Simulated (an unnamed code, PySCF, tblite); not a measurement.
Breaking a bond: PH, singlet (an excited spin state: the ground state is a triplet).

Levels: GFN2-xTB, 300 K electronic temperature (tblite); RKS-LDA (SVWN5)/6-31G* = restricted LDA (SVWN5)/6-31G*, spherical d run with PySCF; RKS-B3LYP/6-31G* = restricted B3LYP/6-31G*, spherical d in PySCF 2.14.0; FCI = unnamed code with full CI/cc-pVTZ, frozen core.

Energies relative to the lowest point of each curve between 1.21 and 1.72 Å, where full CI is lowest, in kcal/mol; the last columns give the difference from FCI:

```json
[
 {"R / Å": "1.00", "GFN2-xTB": "101.6", "RKS-LDA (SVWN5)/6-31G*": "101.5", "RKS-B3LYP/6-31G*": "98.3", "FCI": "93.0", "GFN2-xTB − FCI": "8.6", "RKS-LDA (SVWN5)/6-31G* − FCI": "8.5", "RKS-B3LYP/6-31G* − FCI": "5.4"},
 {"R / Å": "1.07", "GFN2-xTB": "55.3", "RKS-LDA (SVWN5)/6-31G*": "62.8", "RKS-B3LYP/6-31G*": "60.1", "FCI": "56.4", "GFN2-xTB − FCI": "-1.1", "RKS-LDA (SVWN5)/6-31G* − FCI": "6.4", "RKS-B3LYP/6-31G* − FCI": "3.7"},
 {"R / Å": "1.14", "GFN2-xTB": "27.8", "RKS-LDA (SVWN5)/6-31G*": "36.5", "RKS-B3LYP/6-31G*": "34.3", "FCI": "31.8", "GFN2-xTB − FCI": "-4.0", "RKS-LDA (SVWN5)/6-31G* − FCI": "4.7", "RKS-B3LYP/6-31G* − FCI": "2.5"},
 {"R / Å": "1.21", "GFN2-xTB": "12.2", "RKS-LDA (SVWN5)/6-31G*": "19.2", "RKS-B3LYP/6-31G*": "17.5", "FCI": "15.9", "GFN2-xTB − FCI": "-3.7", "RKS-LDA (SVWN5)/6-31G* − FCI": "3.3", "RKS-B3LYP/6-31G* − FCI": "1.6"},
 {"R / Å": "1.26", "GFN2-xTB": "5.8", "RKS-LDA (SVWN5)/6-31G*": "11.0", "RKS-B3LYP/6-31G*": "9.7", "FCI": "8.6", "GFN2-xTB − FCI": "-2.8", "RKS-LDA (SVWN5)/6-31G* − FCI": "2.4", "RKS-B3LYP/6-31G* − FCI": "1.1"},
 {"R / Å": "1.30", "GFN2-xTB": "2.6", "RKS-LDA (SVWN5)/6-31G*": "6.4", "RKS-B3LYP/6-31G*": "5.4", "FCI": "4.6", "GFN2-xTB − FCI": "-2.0", "RKS-LDA (SVWN5)/6-31G* − FCI": "1.8", "RKS-B3LYP/6-31G* − FCI": "0.8"},
 {"R / Å": "1.36", "GFN2-xTB": "0.3", "RKS-LDA (SVWN5)/6-31G*": "2.1", "RKS-B3LYP/6-31G*": "1.5", "FCI": "1.1", "GFN2-xTB − FCI": "-0.8", "RKS-LDA (SVWN5)/6-31G* − FCI": "0.9", "RKS-B3LYP/6-31G* − FCI": "0.4"},
 {"R / Å": "1.39", "GFN2-xTB": "0.0", "RKS-LDA (SVWN5)/6-31G*": "0.9", "RKS-B3LYP/6-31G*": "0.5", "FCI": "0.3", "GFN2-xTB − FCI": "-0.3", "RKS-LDA (SVWN5)/6-31G* − FCI": "0.6", "RKS-B3LYP/6-31G* − FCI": "0.2"},
 {"R / Å": "1.44", "GFN2-xTB": "0.3", "RKS-LDA (SVWN5)/6-31G*": "0.0", "RKS-B3LYP/6-31G*": "0.0", "FCI": "0.0", "GFN2-xTB − FCI": "0.3", "RKS-LDA (SVWN5)/6-31G* − FCI": "0.0", "RKS-B3LYP/6-31G* − FCI": "0.0"},
 {"R / Å": "1.50", "GFN2-xTB": "1.8", "RKS-LDA (SVWN5)/6-31G*": "0.5", "RKS-B3LYP/6-31G*": "0.9", "FCI": "1.1", "GFN2-xTB − FCI": "0.7", "RKS-LDA (SVWN5)/6-31G* − FCI": "-0.6", "RKS-B3LYP/6-31G* − FCI": "-0.2"},
 {"R / Å": "1.56", "GFN2-xTB": "4.1", "RKS-LDA (SVWN5)/6-31G*": "2.1", "RKS-B3LYP/6-31G*": "2.9", "FCI": "3.3", "GFN2-xTB − FCI": "0.8", "RKS-LDA (SVWN5)/6-31G* − FCI": "-1.2", "RKS-B3LYP/6-31G* − FCI": "-0.4"},
 {"R / Å": "1.64", "GFN2-xTB": "8.0", "RKS-LDA (SVWN5)/6-31G*": "5.8", "RKS-B3LYP/6-31G*": "7.0", "FCI": "7.5", "GFN2-xTB − FCI": "0.5", "RKS-LDA (SVWN5)/6-31G* − FCI": "-1.8", "RKS-B3LYP/6-31G* − FCI": "-0.6"},
 {"R / Å": "1.72", "GFN2-xTB": "12.5", "RKS-LDA (SVWN5)/6-31G*": "10.4", "RKS-B3LYP/6-31G*": "12.0", "FCI": "12.7", "GFN2-xTB − FCI": "-0.2", "RKS-LDA (SVWN5)/6-31G* − FCI": "-2.3", "RKS-B3LYP/6-31G* − FCI": "-0.7"},
 {"R / Å": "1.86", "GFN2-xTB": "21.3", "RKS-LDA (SVWN5)/6-31G*": "19.9", "RKS-B3LYP/6-31G*": "22.1", "FCI": "22.8", "GFN2-xTB − FCI": "-1.5", "RKS-LDA (SVWN5)/6-31G* − FCI": "-2.9", "RKS-B3LYP/6-31G* − FCI": "-0.7"},
 {"R / Å": "2.03", "GFN2-xTB": "32.4", "RKS-LDA (SVWN5)/6-31G*": "32.2", "RKS-B3LYP/6-31G*": "35.0", "FCI": "35.2", "GFN2-xTB − FCI": "-2.8", "RKS-LDA (SVWN5)/6-31G* − FCI": "-3.0", "RKS-B3LYP/6-31G* − FCI": "-0.2"},
 {"R / Å": "2.19", "GFN2-xTB": "42.7", "RKS-LDA (SVWN5)/6-31G*": "43.5", "RKS-B3LYP/6-31G*": "46.7", "FCI": "45.8", "GFN2-xTB − FCI": "-3.1", "RKS-LDA (SVWN5)/6-31G* − FCI": "-2.4", "RKS-B3LYP/6-31G* − FCI": "0.9"},
 {"R / Å": "2.44", "GFN2-xTB": "57.4", "RKS-LDA (SVWN5)/6-31G*": "59.6", "RKS-B3LYP/6-31G*": "63.4", "FCI": "59.4", "GFN2-xTB − FCI": "-2.0", "RKS-LDA (SVWN5)/6-31G* − FCI": "0.2", "RKS-B3LYP/6-31G* − FCI": "4.0"},
 {"R / Å": "2.74", "GFN2-xTB": "71.5", "RKS-LDA (SVWN5)/6-31G*": "75.8", "RKS-B3LYP/6-31G*": "80.1", "FCI": "70.3", "GFN2-xTB − FCI": "1.2", "RKS-LDA (SVWN5)/6-31G* − FCI": "5.5", "RKS-B3LYP/6-31G* − FCI": "9.8"},
 {"R / Å": "3.01", "GFN2-xTB": "80.7", "RKS-LDA (SVWN5)/6-31G*": "87.3", "RKS-B3LYP/6-31G*": "92.2", "FCI": "75.9", "GFN2-xTB − FCI": "4.8", "RKS-LDA (SVWN5)/6-31G* − FCI": "11.4", "RKS-B3LYP/6-31G* − FCI": "16.3"},
 {"R / Å": "3.42", "GFN2-xTB": "89.5", "RKS-LDA (SVWN5)/6-31G*": "100.1", "RKS-B3LYP/6-31G*": "105.7", "FCI": "79.8", "GFN2-xTB − FCI": "9.6", "RKS-LDA (SVWN5)/6-31G* − FCI": "20.3", "RKS-B3LYP/6-31G* − FCI": "25.9"},
 {"R / Å": "3.96", "GFN2-xTB": "—", "RKS-LDA (SVWN5)/6-31G*": "110.5", "RKS-B3LYP/6-31G*": "117.2", "FCI": "81.4", "GFN2-xTB − FCI": "—", "RKS-LDA (SVWN5)/6-31G* − FCI": "29.1", "RKS-B3LYP/6-31G* − FCI": "35.8"},
 {"R / Å": "4.67", "GFN2-xTB": "—", "RKS-LDA (SVWN5)/6-31G*": "117.2", "RKS-B3LYP/6-31G*": "125.1", "FCI": "81.8", "GFN2-xTB − FCI": "—", "RKS-LDA (SVWN5)/6-31G* − FCI": "35.4", "RKS-B3LYP/6-31G* − FCI": "43.4"}
]
```

GFN2-xTB is furthest from FCI at 3.42 (9.6 kcal/mol, above); its mean absolute difference over the points is 2.5 kcal/mol. Its curve ends at 3.42 Å and lacks the two longest distances, where the other levels are furthest from FCI, so these figures can't be compared directly with those below.

RKS-LDA (SVWN5)/6-31G* is furthest from FCI at 4.67 (35.4 kcal/mol, above); its mean absolute difference over the points is 6.6 kcal/mol.

RKS-B3LYP/6-31G* is furthest from FCI at 4.67 (43.4 kcal/mol, above); its mean absolute difference over the points is 7.0 kcal/mol.

A dash means that the run gave no value there, or that the column was ended at a point which the program doubted or which failed a test of continuity chosen for this set; such a test can also cut sound points.

The restricted form behind RKS-LDA (SVWN5)/6-31G*, RKS-B3LYP/6-31G* keeps the bonding electrons paired and can't separate into open-shell fragments. Also computed but left out beside FCI, since their determinant holds another spin at the minimum (<S²> over 0.7 above the pure value): UHF, UMP2, UCCSD, UCCSD(T), UKS-B3LYP, UKS-CAM-B3LYP, UKS-PBE, UKS-B3LYP/6-31G*, UKS-M06-2X/6-31G*, UHF/6-31G*, UKS-LDA (SVWN5)/6-31G*.
